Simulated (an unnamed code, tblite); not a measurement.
Forces on BCl2Ph (C₆H₅BCl₂) at its PBE-D4/def2-SVP geometry. Total charge 0; singlet.

The xTB rows come from tblite.

GFN1-xTB (tblite), largest force 0.57 eV/Å:

```xyz
14
positions Å, forces eV/Å
B     1.012   -1.974   -0.885    0.043   -0.084   -0.038
Cl    2.376   -1.889   -2.007   -0.297    0.037    0.245
Cl    0.429   -3.586   -0.448    0.087    0.372   -0.062
C     0.354   -0.691   -0.310   -0.199    0.389    0.175
C     0.828    0.596   -0.668   -0.203   -0.025    0.167
C     0.237    1.754   -0.150   -0.121   -0.274    0.093
C    -0.846    1.650    0.740    0.108   -0.211   -0.095
C    -1.333    0.385    1.110    0.240    0.042   -0.197
C    -0.739   -0.771    0.590    0.095    0.235   -0.073
H     1.676    0.678   -1.365   -0.412   -0.034    0.339
H     0.619    2.745   -0.440   -0.194   -0.504    0.147
H    -1.312    2.560    1.148    0.240   -0.468   -0.210
H    -2.181    0.303    1.807    0.431    0.042   -0.355
H    -1.121   -1.762    0.879    0.181    0.484   -0.137
```

GFN2-xTB (tblite), largest force 0.81 eV/Å:

```
B 0.267 -0.520 -0.233
Cl -0.622 -0.063 0.510
Cl 0.283 0.725 -0.214
C -0.231 0.451 0.203
C -0.217 0.200 0.185
C -0.122 -0.334 0.092
C 0.125 -0.245 -0.110
C 0.283 0.019 -0.233
C -0.059 0.339 0.057
H -0.536 -0.056 0.441
H -0.242 -0.624 0.184
H 0.292 -0.570 -0.256
H 0.535 0.053 -0.440
H 0.244 0.625 -0.185
```

PBE-D4/def2-TZVP (unnamed code), largest force 0.31 eV/Å:

```
B -0.037 0.073 0.032
Cl -0.090 -0.018 0.073
Cl 0.047 0.101 -0.036
C -0.062 0.121 0.055
C -0.019 0.027 0.016
C -0.008 -0.051 0.005
C 0.020 -0.040 -0.018
C 0.040 -0.010 -0.033
C -0.012 0.033 0.010
H -0.243 -0.009 0.200
H -0.108 -0.281 0.082
H 0.132 -0.257 -0.115
H 0.240 0.023 -0.197
H 0.099 0.289 -0.075
```

Wall time with 14 atoms in the input: PBE-D4/def2-TZVP single point in the unnamed code, 3.6 s on one NVIDIA H100 GPU, with 2 threads of AMD EPYC 7R13. The hosts and some GPUs were shared, and the unnamed code was a development build.
